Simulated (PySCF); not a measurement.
# At⁺ (astatine, charge +1) across methods

[Xe] 4f14 5d10 6s1 6p4 6d1, one real determinant (an excited configuration). All numbers are calculated (PySCF 2.14, scalar relativity by spin-free X2C-1e, in aug-cc-pVTZ-DK3 (9s8p6d3f, 84 functions)).

```csv
method,E (hartree),mean ε 6p α (eV),mean ε 6p β (eV),mean ε 6d α (eV),Σ⟨r²⟩ (bohr²),⟨S²⟩
r2SCAN,-22869.89,-18.614,-16.108,-5.997,73.70,6.008
PBE,-22870.07,-18.027,-16.035,-5.987,73.61,6.003
LDA,-22856.35,-18.180,-16.309,-5.952,73.68,6.002
UHF,-22863.48234,-22.975,-17.931,-8.125,74.21,6.012
PBE0,-22869.71,-19.448,-16.826,-6.606,73.46,6.004
M06,-22870.14,-18.914,-16.665,-6.460,73.34,6.001
r2SCAN0,-22869.59,-19.880,-16.885,-6.585,73.61,6.008
```

⟨L²⟩ = 8.03 against 12 for a pure F term, so this real determinant mixes terms. Spin-orbit coupling is strong in this species (close to jj coupling), so the high-spin LS determinant is a model state, not a physical level. The outer electron is Rydberg-like, and this basis confines it to a smaller radius and binds it less than a complete one would.
